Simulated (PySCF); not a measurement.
Isomers of C6H14OSi and their computed core-level spectra.

Computed, not measured: delta-SCF UKS SCAN, pcX-2 on the ionised atom, pcseg-1 elsewhere, spin-free X2C in PySCF. Geometries: PBE0-D3(BJ)/def2-SVP; isolated species, one conformer each.

Line lists (1s up to Mg, 2p3/2 beyond; areas count atoms within a level, one atom standing for each set equivalent by bonding):
1. C 1s: 290.14 (area 1), 290.43 (area 3), 290.93 (area 1), 292.76 (area 1) eV; O 1s: 537.61 eV; Si 2p3/2: 106.22 eV
2. C 1s: 289.83 (area 1), 289.87 (area 1), 290.23 (area 1), 290.39 (area 1), 291.75 (area 1), 292.11 (area 1) eV; O 1s: 538.22 eV; Si 2p3/2: 106.12 eV
3. C 1s: 289.82 (area 2), 289.99 (area 1), 290.61 (area 1), 291.85 (area 2) eV; O 1s: 537.95 eV; Si 2p3/2: 105.85 eV

Structures:
A. `COC[C@H]1CC[SiH2]C1`
B. `CC(=O)[SiH2]C(C)(C)C`
C. `CC[SiH]1CCOCC1`

Which list belongs to which compound?

- 1 = B: no other candidate has these counts of sites. C 1s: 290.14 sp3 carbon bound to silicon, 290.43 methyl carbon (×3), 290.93 methyl carbon next to a carbonyl, 292.76 carbonyl carbon; O 1s: 537.61 carbonyl oxygen; Si 2p3/2: 106.22 SiH2 silicon.
- 2 = A: no other candidate has these counts of sites. C 1s: 289.83 sp3 carbon bound to silicon, 289.87 sp3 carbon bound to silicon, 290.23 ring CH2 carbon, 290.39 sp3 CH carbon, 291.75 sp3 carbon bound to oxygen, 292.11 methoxy carbon; O 1s: 538.22 ether oxygen; Si 2p3/2: 106.12 SiH2 silicon.
- 3 = C: no other candidate has these counts of sites. C 1s: 289.82 sp3 carbon bound to silicon (×2), 289.99 sp3 carbon bound to silicon, 290.61 methyl carbon, 291.85 sp3 carbon bound to oxygen (×2); O 1s: 537.95 cyclic ether oxygen; Si 2p3/2: 105.85 SiH silicon.

Spin–orbit and ligand-field terms were added within each 2p shell after the spin-free SCF. 1 of these hole states is spin-contaminated (⟨S²⟩ 0.86, against 0.75; counted from 0.85) and less certain.

Time and hardware: 3 timed runs behind this (inputs of 22 atoms) took 4.3 to 7.6 min of wall time each, on one thread of Arm Neoverse N1. The hosts were shared with other jobs.
